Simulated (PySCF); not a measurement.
**Mayer bond orders and bond lengths**

C6H7FO2.
SMILES with atom numbers: `[CH3:1][C@@H:2]1[C:3](=[O:4])[CH2:5][C:6](=[O:7])[C@H:8]1[F:9]` (hydrogens: H10, H11, H12 on C1; H13 on C2; H14, H15 on C5; H16 on C8)

Structure used (GFN2-xTB), in Å, numbered top down from 1:
```xyz
16
C6H7FO2 angstrom
C      1.7804    0.5272   -0.2868
C      0.6216    0.1139    0.6228
C      0.1345   -1.2742    0.2126
O      0.7630   -2.2868    0.3182
C     -1.2529   -1.1484   -0.3874
C     -1.4633    0.3261   -0.5903
O     -2.1294    0.8695   -1.4201
C     -0.5898    1.0286    0.4664
F     -1.3088    1.0624    1.6475
H      2.1793    1.4902    0.0214
H      2.5717   -0.2158   -0.2302
H      1.4448    0.6018   -1.3194
H      0.9613    0.0940    1.6619
H     -1.3862   -1.7418   -1.2917
H     -1.9770   -1.5041    0.3526
H     -0.3567    2.0662    0.2111
```

Bond orders from the PBE0/pcSseg-1 density (PySCF). Isolated species at its GFN2-xTB geometry (one conformer only).

(1) How far do the computed orders between heavy atoms stray from the drawn ones?

(2) Set the Mayer orders of the bonds beside their lengths.

Results:

(1) The largest departure is 0.138, at C8–F9 (drawn single, 0.862). Drawn single, order below 0.88: C8–F9 (0.862).

(2) 
```tsv
bond	drawn as	length (Å)	Mayer order
C1–C2	single	1.530	1.007
C2–C3	single	1.527	0.915
C3–O4	double	1.197	2.041
C3–C5	single	1.517	0.977
C5–C6	single	1.503	0.949
C6–O7	double	1.195	2.057
C6–C8	single	1.541	0.917
C8–F9	single	1.383	0.862
C8–C2	single	1.526	0.958
C1–H10	single	1.087	0.960
C1–H11	single	1.087	0.954
C1–H12	single	1.088	0.961
C2–H13	single	1.093	0.913
C5–H14	single	1.090	0.920
C5–H15	single	1.095	0.894
C8–H16	single	1.094	0.951
```

By pair of heavy elements: C–C: lowest C2–C3 and C6–C8 (0.915, 1.527 Å), highest C1–C2 (1.007, 1.530 Å); in 4 of the 15 pairs the longer bond (by over 0.003 Å) has the higher order (by 0.02 or more). C–O: all 2 within 0.02 of one another (2.041 to 2.057). Bonds named together lie within 0.004.

Task: Sum the orders of all bonds at each heavy atom with more than one neighbour and set the sums beside the valence in the SMILES.

Result: C1 3.882 (drawn 4), C2 3.793 (drawn 4), C3 3.933 (drawn 4), C5 3.740 (drawn 4), C6 3.923 (drawn 4), C8 3.688 (drawn 4). Orders between atoms that aren't bonded are not in these sums.

Mayer orders depend on the basis set.

The run behind these numbers computed NMR shieldings as well. On Arm Neoverse V2, one thread, no GPU (shared host), this took 21 s of wall time and 0.84 GiB of memory at its peak.
